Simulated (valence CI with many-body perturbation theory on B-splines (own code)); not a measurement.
# Rn15+: calculated level list

Calculated by relativistic CI+MBPT: three valence electrons over a frozen Dirac-Fock core [Xe] 4f14, a basis of 7 s, 7 p, 8 d, 6 f, 4 g, 1 h functions for each j, with the one-electron correlation potential Σ1 (screened to all orders), the two-electron term Σ2, the three-electron term Σ3, Breit, model QED; selected single and double excitations, second order for the rest, scaled by the run's own slope (own B-spline code, finite nucleus).

No measured spectrum was set against this ion. As an estimate, terms of the open shell hold to 2 to 4 % of their energy, and close levels can change places. The list stops below the first excitations out of the core. Only levels of the ground parity were solved; by the run's estimate the other parity begins above the list, which can be wrong where configurations are misplaced.

Levels 1 to 19 of 19, with energies above the lowest level, (5d3/2^3) J=3/2. "Leading %" is the weight of the configuration and term that name the level; weights of strongly mixed levels are sums over their largest components and can fall short, so below about 35 % the name and the second component can differ from the true leading terms, or belong to a minority configuration. In the jj column 3d3/2^4 stands for four electrons in 3d with j = 3/2.

| No. | Configuration | Term | J | E (cm⁻¹) | Leading % | g | Second component | Leading jj |
| --- | --- | --- | --- | --- | --- | --- | --- | --- |
| 1 | 5d³ | ⁴F | 3/2 | 0.0 | 58 | 0.639 | 31 % 5d³ ²D | 5d3/2^3 (93 %) |
| 2 | 5d³ | ⁴F | 5/2 | 36004 | 88 | 1.049 | 11 % 5d³ ²D | 5d3/2^2 5d5/2 (97 %) |
| 3 | 5d³ | ⁴P | 3/2 | 46070 | 41 | 1.251 | 30 % 5d³ ²P | 5d3/2^2 5d5/2 (95 %) |
| 4 | 5d³ | ⁴F | 7/2 | 49497 | 49 | 1.085 | 40 % 5d³ ²G | 5d3/2^2 5d5/2 (89 %) |
| 5 | 5d³ | ²G | 9/2 | 52103 | 43 | 1.074 | 38 % 5d³ ²H | 5d3/2^2 5d5/2 (96 %) |
| 6 | 5d³ | ⁴P | 1/2 | 52827 | 62 | 1.920 | 37 % 5d³ ²P | 5d3/2^2 5d5/2 (99 %) |
| 7 | 5d³ | ⁴P | 5/2 | 79251 | 61 | 1.397 | 24 % 5d³ ²D | 5d3/2^2 5d5/2 (76 %) |
| 8 | 5d³ | ⁴F | 7/2 | 86789 | 50 | 1.072 | 46 % 5d³ ²G | 5d3/2 5d5/2^2 (93 %) |
| 9 | 5d³ | ⁴F | 9/2 | 91978 | 54 | 1.140 | 44 % 5d³ ²H | 5d3/2 5d5/2^2 (92 %) |
| 10 | 5d³ | ⁴P | 3/2 | 98904 | 41 | 1.150 | 41 % 5d³ ²D | 5d3/2 5d5/2^2 (98 %) |
| 11 | 5d³ | ²P | 1/2 | 102570 | 62 | 1.414 | 37 % 5d³ ⁴P | 5d3/2 5d5/2^2 (99 %) |
| 12 | 5d³ | ²H | 11/2 | 106450 | 100 | 1.090 |  | 5d3/2 5d5/2^2 (100 %) |
| 13 | 5d³ | ²D | 5/2 | 108560 | 55 | 1.171 | 22 % 5d³ ²F | 5d3/2 5d5/2^2 (76 %) |
| 14 | 5d³ | ²F | 5/2 | 115520 | 42 | 1.104 | 42 % 5d³ ²D | 5d3/2 5d5/2^2 (94 %) |
| 15 | 5d³ | ²F | 7/2 | 119210 | 85 | 1.109 | 13 % 5d³ ²G | 5d3/2 5d5/2^2 (96 %) |
| 16 | 5d³ | ²D | 3/2 | 140150 | 50 | 1.062 | 40 % 5d³ ²P | 5d3/2 5d5/2^2 (64 %) |
| 17 | 5d³ | ²G | 9/2 | 141300 | 55 | 1.137 | 28 % 5d³ ⁴F | 5d5/2^3 (95 %) |
| 18 | 5d³ | ²D | 3/2 | 164590 | 74 | 0.959 | 18 % 5d³ ²P | 5d5/2^3 (65 %) |
| 19 | 5d³ | ²D | 5/2 | 177460 | 67 | 1.160 | 21 % 5d³ ²F | 5d5/2^3 (89 %) |

The ionisation energy to 5d² ³F2 of the next ion comes out as 318.31 eV (NIST: 317 ± 3 eV (theoretical)). All 19 levels together are meant to be complete up to 497030 cm⁻¹.

Cost: the run behind this took 96 s (wall time) on one thread of Arm Neoverse N1. The host was shared with other jobs.
